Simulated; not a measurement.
Consider the ligand exchange at the Si–O bond: `CO[SiH2][SiH2]O` + `BO` → `BO[SiH2][SiH2]O` + CH₃OH.

Program: an electronic-structure code. Geometries: PBE0-D4/def2-TZVP. ΔE: electronic, gas phase. CCSD(T)/CBS adds triple-zeta CCSD(T) − MP2 to the extrapolated MP2 energy (def2 sets, frozen cores). This one scheme is used for every species. Functionals use def2-TZVPP. HSE06 is defined as in plane-wave codes. One conformer a species, not always the lowest.

Problem. Is it downhill or uphill in electronic energy at CCSD(T)/CBS, and by how much? (Best estimate.)

Solution. Computed: Uphill: ΔE = +9.0 kJ/mol.

Problem. What do these levels give: PBE-D4, BLYP-D4, r2SCAN0-D4, HSE06-D4, ωB97M-V, PBE, BLYP, BHLYP, RPA@PBE/def2-TZVPP, HF/def2-TZVPP, MP2/def2-TZVPP, HF/CBS(def2)? (Best estimate.)

Solution. The program gave: PBE-D4 14.0, BLYP-D4 12.0, r2SCAN0-D4 10.3, HSE06-D4 10.8, ωB97M-V 12.0, PBE 12.8, BLYP 9.2, BHLYP 5.8, RPA@PBE/def2-TZVPP 10.0, HF/def2-TZVPP -1.0, MP2/def2-TZVPP 11.2, HF/CBS(def2) -2.1 kJ/mol.

Largest T1 diagnostic among the species: 0.014.

Leaving LDA and LC-ωPBE aside and taking each functional with its dispersion term where it has one, the values, not all of them listed here, spread over 7.2 kJ/mol, from BHLYP-D4 to revPBE-D4. LDA lies +7.0 kJ/mol from PBE without D4. From BLYP to BHLYP (50 % exact exchange), in def2-TZVPP and without D4, ΔE moves by −3.4 kJ/mol.

Wall-clock times of runs on species here (5 to 13 atoms): HSE06-D4/def2-TZVPP single point, 0.86 s on 2 threads; PBE0-D4/def2-TZVP vibrational analysis (4 runs), 13 s to 3 min each on 2 to 4 threads. They ran on Arm Neoverse V1 or Intel Xeon Platinum 8488C (where recorded). Some hosts were shared, and the program was a development build.
